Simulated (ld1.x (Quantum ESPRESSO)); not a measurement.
**How hard is this fermium PAW potential?**

ld1.x (Quantum ESPRESSO) 7.5 input, shortened:

```
&input
   title='Fm', zed=100., rel=1, dft='REVPBE', iswitch=3,
   config='[Rn] 5f11 6d1 7s2 7p0'
 /
 &inputp
   pseudotype=3, lpaw=.true., tm=.true., lloc=-2, rcloc=3.06,
   nlcc=.true., new_core_ps=.true.,
   which_augfun='BG', rmatch_augfun=1.70
 /
6
6S  1  0   2.00   0.00  2.12  2.88  0.0
7S  2  0   2.00   0.00  2.12  2.88  0.0
6P  2  1   6.00   0.00  3.06  3.42  0.0
7P  3  1   0.00   0.00  3.06  3.42  0.0
6D  3  2   1.00   0.00  2.88  3.70  0.0
6D  3  2   0.00   4.45  2.88  3.70  0.0
 &test
   configts(1)='6s2 6p6 6d1 7s2 7p0'
 /
```

The pseudo-atom Hamiltonian at the reference potential is diagonalised in spherical Bessel functions j_l(qr) that vanish at 20 bohr, with q² up to the cutoff. All-electron valence levels (Ry): 6s -4.7272, 7s -0.3540, 6p -2.0715, 7p -0.0799, 6d -0.1141.

**Question.** How do the lowest levels (Ry) of each channel move with the cutoff, and are there ghosts?

**Answer.**

| cutoff (Ry) | s #1 | s #2 | s #3 | p #1 | p #2 | p #3 | d #1 | d #2 | f #1 | Σ f·Δε (mRy) |
| --- | --- | --- | --- | --- | --- | --- | --- | --- | --- | --- |
| 8 | -4.7269 | -0.3110 | -0.0085 | -2.0713 | -0.0799 | 0.0419 | -0.1140 | 0.0457 | 0.0889 | 88.0 |
| 10 | -4.7270 | -0.3443 | -0.0125 | -2.0713 | -0.0799 | 0.0419 | -0.1140 | 0.0456 | 0.0889 | 21.0 |
| 12 | -4.7271 | -0.3528 | -0.0134 | -2.0715 | -0.0799 | 0.0419 | -0.1141 | 0.0456 | 0.0889 | 2.8 |
| 15 | -4.7271 | -0.3533 | -0.0135 | -2.0715 | -0.0799 | 0.0419 | -0.1141 | 0.0456 | 0.0889 | 1.7 |
| 18 | -4.7272 | -0.3537 | -0.0135 | -2.0715 | -0.0799 | 0.0419 | -0.1141 | 0.0456 | 0.0889 | 0.7 |
| 21 | -4.7272 | -0.3539 | -0.0136 | -2.0715 | -0.0799 | 0.0419 | -0.1141 | 0.0456 | 0.0889 | 0.2 |
| 25 | -4.7272 | -0.3540 | -0.0136 | -2.0715 | -0.0799 | 0.0419 | -0.1141 | 0.0456 | 0.0889 | 0.2 |
| 400 | -4.7272 | -0.3540 | -0.0136 | -2.0715 | -0.0799 | 0.0419 | -0.1141 | 0.0456 | 0.0889 | 0.0 |

Result: no extra level below or beside the all-electron valence levels (s, p, d, f tested); 10 mRy is reached at 12 Ry and 1 mRy at 18 Ry.

Test run stopped at test 1 of 7 (negative rho).

Time and hardware: the run behind this took 2.8 s (wall time) on one thread (processor not recorded).
